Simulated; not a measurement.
Reactions of `C[Te]C(C)=S`.

Calculated with an electronic-structure code (gas phase, PBE0-D4/def2-TZVP geometries, no zero-point term in ΔE). CCSD(T)/CBS is the MP2 limit (def2-TZVPP, def2-QZVPP) plus CCSD(T) − MP2 in def2-TZVPP, frozen cores. DFT in def2-TZVPP. Elements past krypton have def2 core potentials. For Te outer-core shells are correlated without core-valence functions, which leaves a few kJ/mol of doubt a bond. Scalar relativity is left out up to krypton. One conformer a species, not always the lowest.

```tsv
reaction	PBE-D4 (kcal/mol)	CCSD/CBS(def2) (kcal/mol)	HF/CBS(def2) (kcal/mol)	PBE0-D4 (kcal/mol)
`C[Te]C(C)=S` + CH₃NH₂ → `C[Te]C` + `CC(N)=S`	-14.5	-16.5	-23.6	-16.9
`C[Te]C(C)=S` + `C#C[SiH3]` → `C#C[SiH2][Te]C` + `CC=S`	-10.4	-14.7	-19.7	-13.5
`C[Te]C(C)=S` + `[CH3][ZnH]` → `[CH3][Zn][Te]C` + `CC=S`	-21.8	-30.0	-38.9	-25.9
`C[Te]C(C)=S` + `O[SiH2]F` → `C[Te][SiH](O)F` + `CC=S`	-9.7	-13.1	-18.2	-12.4
`C[Te]C(C)=S` + `CCN` → `CC[Te]C` + `CC(N)=S`	-12.0	-14.3	-20.4	-14.4
```

(1) Give the CCSD(T)/CBS values in the same order. (An estimate is asked.)

Largest T1 diagnostic: 0.016, for `CC(N)=S`.

Answers

(1) The calculation gave: -14.8, -12.9, -27.3, -11.1, -12.6 kcal/mol.

Wall times of runs on species here (6 to 12 atoms): PBE-D4/def2-TZVPP single point (13 runs), 0.85 to 4.5 s each; CCSD(T)/def2-TZVPP single point (11 runs), 6.5 s to 6.6 min each. They ran on 2 to 4 threads of various Arm Neoverse and Intel Xeon processors (where recorded). Some hosts were shared with other jobs. The program was a development build.
